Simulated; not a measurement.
Coulomb parameter of the 5f shell of the einsteinium ion Es+ in the model configuration [Rn] 5f10 7s1 7p1, as a second difference U = [E(n + 0.5) + E(n - 0.5) - 2 E(n)] / (0.5)^2 with all orbitals relaxed. "Bare": the charge of the atom changes with n. "Screened": the 7p shell takes up the change at fixed total charge, which measures U(5f,5f) + U(7p,7p) - 2 U(5f,7p). Method: scalar-relativistic Kohn-Sham, r2SCAN, spin-unpolarised, spherical densities, finite nucleus; meta-GGA in the generalised Kohn-Sham scheme; Fermi nuclear charge, rms radius 5.85 fm (estimated from 0.836 A^(1/3) + 0.57 fm); computed with a radial shooting solver on a logarithmic mesh with Libxc functionals.

case,configuration,E - E(n) (eV)
start,[Rn] 5f10 7s1 7p1,0.000
bare +0.5,[Rn] 5f10.5 7s1 7p1,-7.823
bare -0.5,[Rn] 5f9.5 7s1 7p1,11.216
screened +0.5,[Rn] 5f10.5 7s1 7p0.5,-5.363
screened -0.5,[Rn] 5f9.5 7s1 7p1.5,6.922

U(bare) = 13.572 eV, U(screened by 7p) = 6.236 eV, against the Slater integral F0(5f,5f) = 22.643 eV with frozen orbitals.

Timing: 5 timed runs behind this took 0.12 to 0.14 s of wall time each (median 0.14 s), on one thread (processor not recorded).
